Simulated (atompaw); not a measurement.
# Pseudopotential generation for Lr: PAW (atompaw), LDA (PW92), scalar-relativistic.

The input file (atompaw 4.2.0.5):

```
Lr 103
LDA-PW scalarrelativistic loggrid 2001 logderivrange -8 5 326
7 7 6 5 0 0
7 1 0.5
6 2 0
0 0 0
c
c
c
c
c
v
v
c
c
c
c
v
v
c
c
c
v
c
v
3
2.75 2.30 2.20 1.80
n
n
y
1.25
n
y
1.85
n
custom polynom vanderbiltortho besselshape
bessel
1.45
2.15
2.40
2.75
2.30
2.30
1.70
1.70
PWSCFOUT
UPFDX 0.0125d0 UPFXMIN -7.d0 UPFZMESH 103.d0
END
```

Command:

```bash
atompaw < Lr.input > Lr.log
```

Resulting log (summary file):

```
Completed calculations for Lr (AE)

 Exchange-correlation type: LDA, Perdew-Wang correlation

 Radial integration grid is logarithmic
 r0 =   6.7864219E-05 h =   6.9900146E-03   n =      2001 rmax =   8.0000000E+01

 Scalar relativistic calculation

 AEatom converged in  38 iterations
   nz     = 103.00
   delta  =       3.929664076228E-15

 All Electron Orbital energies:
  n  l      occupancy      energy
  1  0      2.0000000E+00 -1.1336692E+04
  2  0      2.0000000E+00 -2.2184884E+03
  3  0      2.0000000E+00 -5.7965934E+02
  4  0      2.0000000E+00 -1.5719210E+02
  5  0      2.0000000E+00 -3.7125955E+01
  6  0      2.0000000E+00 -5.6261680E+00
  7  0      2.0000000E+00 -6.7413605E-01
  2  1      6.0000000E+00 -1.7512623E+03
  3  1      6.0000000E+00 -4.5339772E+02
  4  1      6.0000000E+00 -1.1623819E+02
  5  1      6.0000000E+00 -2.3840971E+01
  6  1      6.0000000E+00 -2.5845707E+00
  7  1      5.0000000E-01 -2.9090411E-01
  3  2      1.0000000E+01 -3.6396896E+02
  4  2      1.0000000E+01 -8.2178458E+01
  5  2      1.0000000E+01 -1.1989757E+01
  6  2      0.0000000E+00 -4.1375882E-01
  4  3      1.4000000E+01 -4.8378732E+01
  5  3      1.4000000E+01 -1.2509807E+00

 Total energy
   Total                    :   -75062.19588018146169

 ---
 Completed calculations for Lr (SC)

 Exchange-correlation type: LDA, Perdew-Wang correlation

 Radial integration grid is logarithmic
 r0 =   6.7864219E-05 h =   6.9900146E-03   n =      2001 rmax =   8.0000000E+01

 Scalar relativistic calculation

 SCatom converged in   4 iterations
   nz     = 103.00
   delta  =       1.099334573130E-16

 Valence Electron Orbital energies:
  n  l      occupancy      energy
   6  0      2.0000000E+00 -5.6261680E+00
   7  0      2.0000000E+00 -6.7413606E-01
   6  1      6.0000000E+00 -2.5845707E+00
   7  1      5.0000000E-01 -2.9090411E-01
   6  2      0.0000000E+00 -4.1375882E-01
   5  3      1.4000000E+01 -1.2509807E+00

 Total energy
   Total                    :   -75062.19588018849026
   Valence                  :    -1526.48570884647984

 PAW parameters:
       lmax =            3
         rc =    2.7533430267131855
        irc =         1519
   rc_shape =    2.3118793126932711
    rc_vloc =    2.2014784890466932
    rc_core =    1.8101362220033010
   Vloc: truncated form - Vps(r)=A.sin(qr)/r for r<rc
   Projector type: polynomial pseudization + Vanderbilt ortho.
   Bessel compensation charge shape zeroed at   2.3119E+00

 Number of basis functions     8
 No.   n  nodes  l      Energy         Cp coeff         Occ
  1    6    5    0   -0.5626168E+01  0.1215610E+01  0.2000000E+01
  2    7    6    0   -0.6741361E+00  0.6960844E+02  0.2000000E+01
  3    6    4    1   -0.2584571E+01  0.1776173E-01  0.6000000E+01
  4    7    5    1   -0.2909041E+00  0.3994369E+02  0.5000000E+00
  5    6    3    2   -0.4137588E+00  0.1960964E+03  0.0000000E+00
  6  999    4    2    0.1250000E+01  0.1614233E+02  0.0000000E+00
  7    5    1    3   -0.1250981E+01 -0.2521399E+00  0.1400000E+02
  8  999    2    3    0.1850000E+01 -0.7893740E+01  0.0000000E+00

 Eigenvalues of overlap operator (in the basis of projectors):
    1        3.27130053E-01
    2        4.81659063E-01
    3        1.11394638E+00
    4        3.01864010E+00
    5        2.66846137E+01
    6        9.97029924E+01
    7        1.35667485E+02
    8        1.53387056E+02

 Orbital leakage outside PAW augmentation regions
   orb  is_core?  %out_of_sphere
   1 0    T           0.00
   2 0    T           0.00
   3 0    T           0.00
   4 0    T           0.00
   5 0    T           0.00
   6 0    F           0.12
   7 0    F          63.92
   2 1    T           0.00
   3 1    T          -0.00
   4 1    T           0.00
   5 1    T           0.00
   6 1    F           2.25
   7 1    F          91.97
   3 2    T           0.00
   4 2    T           0.00
   5 2    T           0.00
   6 2    F          41.41
   4 3    T           0.00
   5 3    F           0.58

 Summary of PAW energies
   Total valence energy     :  -1526.48574692941838
   Smooth energy            :    104.83223245348685
   One center               :  -1631.31797938290515
   Smooth kinetic           :     68.98117154250554
   Vloc energy              :     33.58414822771543
   Smooth exch-corr         :    -17.18201857693694
   One-center xc            :  -1112.47287620001021
```

The run took about 34 s on one core of a shared server CPU.
